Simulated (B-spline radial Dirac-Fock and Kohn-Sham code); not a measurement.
# X-ray emission lines of Pu

System: atomic plutonium, configuration 1s2 2s2 2p6 3s2 3p6 3d10 4s2 4p6 4d10 4f14 5s2 5p6 5d10 5f6 6s2 6p6 7s2.

The run's input, task.json:

```json
{"items": [{
  "Z": 94,
  "q": 0,
  "cfg": [[1, 0, 2], [2, 0, 2], [2, 1, 6], [3, 0, 2], [3, 1, 6], [3, 2, 10], [4, 0, 2], [4, 1, 6], [4, 2, 10], [4, 3, 14], [5, 0, 2], [5, 1, 6], [5, 2, 10], [5, 3, 6], [6, 0, 2], [6, 1, 6], [7, 0, 2]],
  "A": 244,
  "rrms": 5.8948,
  "do": ["binding"],
  "screen": [6, 2]
}]}
```

Launch: `python xray_run.py task.json out`

Method: relaxed Dirac-Fock hole states (ΔSCF) with Breit and QED corrections and a finite nucleus. Computed with a radial finite-basis atomic code. A line energy is the difference of two single-hole energies; the list is a selection of electric-dipole transitions between resolved j subshells. Correlation and solid-state effects are left out.

| line | energy (keV) | wavelength (Å) | tabulated (keV) | difference (eV) |
| --- | --- | --- | --- | --- |
| Kβ2' | 120.651 | 0.10276 | 120.668 | -17.2 |
| Kβ2'' | 120.389 | 0.10299 | 120.411 | -21.8 |
| Kβ1 | 117.208 | 0.10578 | 117.228 | -20.3 |
| Kβ3 | 116.224 | 0.10668 | 116.244 | -20.3 |
| Kα1 | 103.725 | 0.11953 | 103.734 | -8.8 |
| Kα2 | 99.515 | 0.12459 | 99.525 | -10.2 |
| Lγ4 | 22.889 | 0.54167 | 22.891 | -1.7 |
| Lγ6 | 22.149 | 0.55978 | 22.153 | -4.2 |
| Lγ3 | 21.983 | 0.56401 | 21.981 | +1.8 |
| Lγ2 | 21.721 | 0.57080 | 21.724 | -2.7 |
| Lγ1 | 21.414 | 0.57900 | 21.420 | -6.5 |
| Lγ5 | 20.700 | 0.59896 | 20.707 | -7.0 |

The tabulated energies are for the element in its standard state (xraylib 4.2 line table). The largest relative deviation is 0.03 %.
